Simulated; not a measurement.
Reactions of `C#[C][Zr]([F])([Cl])[Cl]`.

Computed with an electronic-structure code on PBE0-D4/def2-TZVP structures; ΔE is electronic, products minus reactants. CBS: MP2 limit from def2 TZ/QZ plus the TZ coupled-cluster correction, frozen cores. This one scheme is used for every species. DFT in def2-TZVPP. B3LYP here is the variant with VWN-RPA as its local correlation; programs differ in this. Elements past krypton have def2 core potentials. For Br, In, Zr outer-core shells are correlated without core-valence functions, which leaves a few kJ/mol of doubt a bond. Scalar relativity is left out up to krypton. One conformer a species, not always the lowest.

```csv
reaction,B3LYP-D4 (kcal/mol),CCSD/CBS(def2) (kcal/mol),PBE0-D4 (kcal/mol),CCSD(T)/CBS(def2) (kcal/mol)
`C#[C][Zr]([F])([Cl])[Cl]` + NH₃ → `[NH2][Zr]([F])([Cl])[Cl]` + `C#C`,-10.8,-11.3,-10.5,-10.6
`C#[C][Zr]([F])([Cl])[Cl]` + HCl → `[F][Zr]([Cl])([Cl])[Cl]` + `C#C`,-31.5,-31.8,-31.5,-31.4
`C#[C][Zr]([F])([Cl])[Cl]` + `C[SiH2][SiH](O)F` → `C#[C][Zr]([OH])([F])[Cl]` + `C[SiH2][SiH](F)Cl`,5.4,5.2,4.9,5.3
`C#[C][Zr]([F])([Cl])[Cl]` + H₂O → `C#[C][Zr]([OH])([F])[Cl]` + HCl,5.0,5.0,6.1,5.6
`C#[C][Zr]([F])([Cl])[Cl]` + HBr → `[F][Zr]([Cl])([Cl])[Br]` + `C#C`,-31.2,-32.4,-31.7,-32.1
`C#[C][Zr]([F])([Cl])[Cl]` + HCl → `C#[C][Zr]([Cl])([Cl])[Cl]` + H–F,4.8,3.3,3.5,2.6
`C#[C][Zr]([F])([Cl])[Cl]` + H₂S → `[F][Zr]([SH])([Cl])[Cl]` + `C#C`,-15.1,-15.3,-16.0,-15.6
`C#[C][Zr]([F])([Cl])[Cl]` + `FCCCl` → `[F][Zr]([Cl])([Cl])[Cl]` + `C#CCCF`,-41.5,-41.3,-42.5,-40.8
`C#[C][Zr]([F])([Cl])[Cl]` + `[NH2][In]([Cl])[Cl]` → `[NH2][Zr]([F])([Cl])[Cl]` + `C#[C][In]([Cl])[Cl]`,-13.3,-14.2,-14.0,-13.5
`C#[C][Zr]([F])([Cl])[Cl]` + CH₃OH → `C#[C][Zr]([Cl])([Cl])[O]C` + H–F,4.8,3.5,4.8,2.9
```

Largest T1 diagnostic: 0.017, for `[F][Zr]([SH])([Cl])[Cl]`.

Wall times of runs on species here (2 to 12 atoms): PBE0-D4/def2-TZVPP single point (22 runs), 0.15 to 17 s each on 2 to 4 threads; PBE0-D4/def2-TZVP vibrational analysis (20 runs), 0.8 s to 4.6 min each on 2 to 4 threads, plus one NVIDIA H100 GPU for one of the runs. They ran on various AMD EPYC, Arm Neoverse and Intel Xeon processors (where recorded). Some hosts and some GPUs were shared, so the times are rough. The program was a development build.
